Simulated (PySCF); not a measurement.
# Telling isomers of C6H11NSi2 apart by NMR

All values are calculated (PySCF 2.14): shielding tensors at PBE0/pcSseg-1 (GIAO), coordinates at the PBE0-D3(BJ)/def2-SVP level. Non-relativistic Hamiltonian, one averaged value for each set of equivalent atoms, one computed conformer, no solvent model.

Scale: 1H (σref 31.27) and 13C (σref 184.41) against TMS (reference shieldings calculated alike). Where no couplings were computed, multiplicities follow the n + 1 count of equivalent neighbours, and m marks all less simple cases (inequivalent or close neighbours, rings, F or P nearby). Shifts are as computed. Against solution values, carbons near 30 ppm lie about +2 ppm off and those near 130 ppm about +5 ppm. Of 1211 compounds with measured shifts, 218 miss one by over three times the rms of a fit or turn the order of signals round; such compounds aren't used in these exercises. OH and NH positions are gas-phase values without hydrogen bonding to other molecules.

(1) Tabulate the signals of `[SiH3]N([SiH3])[C@@]12[C@@H]3[C@H]4[C@@H]3[C@@H]1[C@H]42`, `N[SiH2][SiH2]c1ccccc1`, `N#C[Si@@H](/C=C/[SiH3])C1CC1`, `CC#CC#CCN([SiH3])[SiH3]` and their relative energies.

(2) What is the quickest way to tell [SiH3]N([SiH3])[C@@]12[C@@H]3[C@H]4[C@@H]3[C@@H]1[C@H]42 from N#C[Si@@H](/C=C/[SiH3])C1CC1?

(3) What is the quickest way to tell N[SiH2][SiH2]c1ccccc1 from CC#CC#CCN([SiH3])[SiH3]?

(4) What is the quickest way to tell [SiH3]N([SiH3])[C@@]12[C@@H]3[C@H]4[C@@H]3[C@@H]1[C@H]42 from CC#CC#CCN([SiH3])[SiH3]?

## Answers

(1) 
| SMILES | carbon types | δC | δH | E rel. (kcal/mol) |
| --- | --- | --- | --- | --- |
| [SiH3]N([SiH3])[C@@]12[C@@H]3[C@H]4[C@@H]3[C@@H]1[C@H]42 | 1×C 5×CH | 55.9, 39.2, 37.1, 25.9 | 4.64 (s, 6H), 2.72 (m, 1H), 2.62 (m, 2H), 2.08 (m, 2H) | 106.7 |
| N[SiH2][SiH2]c1ccccc1 | 1×C 5×CH | 141.8, 135.0, 134.8, 133.8 | 7.80 (d, 2H), 7.47 (m, 2H), 7.47 (m, 1H), 4.84 (t, 2H), 4.55 (t, 2H), -0.48 (br s, 2H) | 0.0 |
| N#C[Si@@H](/C=C/[SiH3])C1CC1 | 1×C 3×CH 2×CH2 | 159.8, 152.1, 125.5, 4.0, 3.7, -5.4 | 7.65 (m, 1H), 6.96 (m, 1H), 4.29 (d, 3H), 3.85 (m, 1H), 0.90 (m, 1H), 0.81 (m, 1H), 0.48 (m, 1H), 0.39 (m, 1H), -0.26 (m, 1H) | 50.5 |
| CC#CC#CCN([SiH3])[SiH3] | 4×C 1×CH2 1×CH3 | 80.7, 77.6, 76.4, 71.0, 42.4, 5.4 | 4.70 (s, 6H), 3.69 (s, 2H), 2.02 (s, 3H) | 84.1 |

Energies are electronic energies at PBE0/pcSseg-1 on these geometries, without zero-point or thermal terms, each for the one conformer computed, which needn't be the lowest.

(2) Count the carbon signals: 4 against 6. The first has a three-membered-ring carbon (C) at 55.9 ppm, the second an alkene CH at 159.8 ppm. In the proton spectra the most deshielded non-exchanging signals are 4.64 (s, 6H) and 7.65 (m, 1H).

(3) Count the carbon signals: 4 against 6. The first has an aromatic CH at 141.8 ppm, the second an alkyne carbon (C) at 71.0 ppm. Their most deshielded carbons lie at 141.8 and 80.7 ppm. In the proton spectra the most deshielded non-exchanging signals are 7.80 (d, 2H) and 4.70 (s, 6H).

(4) Count the carbon signals: 4 against 6. The first has a three-membered-ring carbon (CH) at 39.2 ppm, the second a propargylic sp3 CH2 bonded to N at 42.4 ppm. Their most deshielded carbons lie at 55.9 and 80.7 ppm.

Timing: 4 timed runs behind this (PBE0/pcSseg-1 NMR shielding; inputs of 20 atoms) needed 25 to 56 s of wall time each, on one thread of AMD EPYC 9B45 or Arm Neoverse V1. The hosts were shared, so the times are rough.
